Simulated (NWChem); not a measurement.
System meant: InH₃SOF₂; SMILES of its parts S.[OH][In]([F])[F]

The following NWChem deck was run.

```
start job
memory heap 200 mb stack 900 mb global 1100 mb
geometry units angstroms noautoz
  In    -0.016363     0.463505     0.221266
  F      0.103705     1.626314    -1.346819
  F      1.713772    -0.247274     0.867287
  O     -1.532653     0.509930     1.508292
  H     -2.191157     1.164346     1.245662
  S     -0.152068    -2.118473    -0.705890
  H      1.044339    -2.052784    -0.057379
  H     -0.818981    -2.494508     0.410031
end
basis spherical
  In library def2-svp
  F library def2-svp
  O library def2-svp
  H library def2-svp
  S library def2-svp
end
ecp
  In library def2-ecp
end
dft
  odft
  mult 2
  xc xpbe96 cpbe96
  iterations 150
  mulliken
end
task dft energy
```

End of the output:

```
 ==============================================================================
                                 internuclear angles
 ------------------------------------------------------------------------------
        center 1       |       center 2       |       center 3       |  degrees
 ------------------------------------------------------------------------------
    2 F                |   1 In               |   3 F                |   114.94
    2 F                |   1 In               |   4 O                |   123.48
    3 F                |   1 In               |   4 O                |   117.62
    1 In               |   4 O                |   5 H                |   111.10
    7 H                |   6 S                |   8 H                |    93.08
 ------------------------------------------------------------------------------
                            number of included internuclear angles:          5
 ==============================================================================

 Summary of "ao basis" -> "" (spherical)
 ------------------------------------------------------------------------------
       Tag                 Description            Shells   Functions and Types
 ---------------- ------------------------------  ------  ---------------------
 In                         def2-svp                10       26   4s4p2d
 F                          def2-svp                 6       14   3s2p1d
 O                          def2-svp                 6       14   3s2p1d
 H                          def2-svp                 3        5   2s1p
 S                          def2-svp                 8       18   4s3p1d

 Summary of "ao basis" -> "ao basis" (spherical)
 ------------------------------------------------------------------------------
       Tag                 Description            Shells   Functions and Types
 ---------------- ------------------------------  ------  ---------------------
 In                         def2-svp                10       26   4s4p2d
 F                          def2-svp                 6       14   3s2p1d
 O                          def2-svp                 6       14   3s2p1d
 H                          def2-svp                 3        5   2s1p
 S                          def2-svp                 8       18   4s3p1d

  number of electrons :                   66
  multiplicity        :                    2
 ------------------------------------------------------------------------
  no. of electrons and multiplicity not compatible                  66
 ------------------------------------------------------------------------
 ------------------------------------------------------------------------
  current input line :
    30: task dft energy
 ------------------------------------------------------------------------
 ------------------------------------------------------------------------
 There is an error in the input file
 ------------------------------------------------------------------------
 For more information see the NWChem manual at https://nwchemgit.github.io

0: no. of electrons and multiplicity not compatible:Received an Error in Communication
```

Q: What is wrong, and how is it mended?

A: The program refused the input. Cause: the multiplicity doesn't fit the number of electrons (an even count wants an odd multiplicity, and the reverse). This input runs:
```
start job
memory heap 200 mb stack 900 mb global 1100 mb
geometry units angstroms noautoz
  In    -0.016363     0.463505     0.221266
  F      0.103705     1.626314    -1.346819
  F      1.713772    -0.247274     0.867287
  O     -1.532653     0.509930     1.508292
  H     -2.191157     1.164346     1.245662
  S     -0.152068    -2.118473    -0.705890
  H      1.044339    -2.052784    -0.057379
  H     -0.818981    -2.494508     0.410031
end
basis spherical
  * library def2-svp
end
ecp
  In library def2-ecp
end
dft
  xc xpbe96 cpbe96
  iterations 150
  mulliken
end
task dft energy
```
It converges to -864.32414 Ha (PBE/def2-SVP with def2 effective core potentials on In).
